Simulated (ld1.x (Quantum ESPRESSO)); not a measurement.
# Building the ultrasoft potential for Nd (LDA (PZ), scalar-relativistic).

Nd (Z = 60), ultrasoft, made with ld1.x (Quantum ESPRESSO) 7.5 (LDA (PZ), scalar-relativistic). Core [Kr] 4d10, reference 4f4 5s2 5p6 5d0 6s2 6p0. Waves: 5s (bound): rcut 2.15, rcutus 2.40 bohr; 6s (bound): rcut 2.15, rcutus 2.40 bohr; 5p (bound): rcut 2.35, rcutus 2.90 bohr; 6p (bound, empty): rcut 2.35, rcutus 2.90 bohr; 5d (bound, empty): rcut 2.05, rcutus 2.60 bohr; 5d channel at 0.25 Ry: rcut 2.05, rcutus 2.60 bohr; 4f (bound): rcut 1.10, rcutus 1.40 bohr; 4f channel at 1.15 Ry: rcut 1.10, rcutus 1.40 bohr. Local part: all-electron potential smoothed inside 2.25 bohr (lloc = -2). Core correction: Bessel-smoothed model core inside 1.35 bohr. Augmentation charge: PSQ, radius 1.25 bohr.

All-electron outer shells of the reference configuration (LDA (PZ), scalar-relativistic, ld1.x):

```csv
shell,level (eV),outermost node (bohr),outermost maximum (bohr)
4p,-225.46,0.32,0.59
4d,-116.56,0.29,0.62
5s,-40.57,0.72,1.32
5p,-22.16,0.77,1.50
6s,-3.64,1.77,3.74
5d,-2.06,0.88,2.27
4f,-1.94,–,0.67
6p,-1.28,2.13,5.04
```

(1) Does this generation succeed?

Answers

(1) No. ld1.x (Quantum ESPRESSO) 7.5 stopped with "chargeps: negative rho": the spherical valence density built from the smooth waves and the augmentation charge turned negative at some radius.

Time and hardware: the calculation behind this lasted 0.17 s of wall time on one thread (processor not recorded).
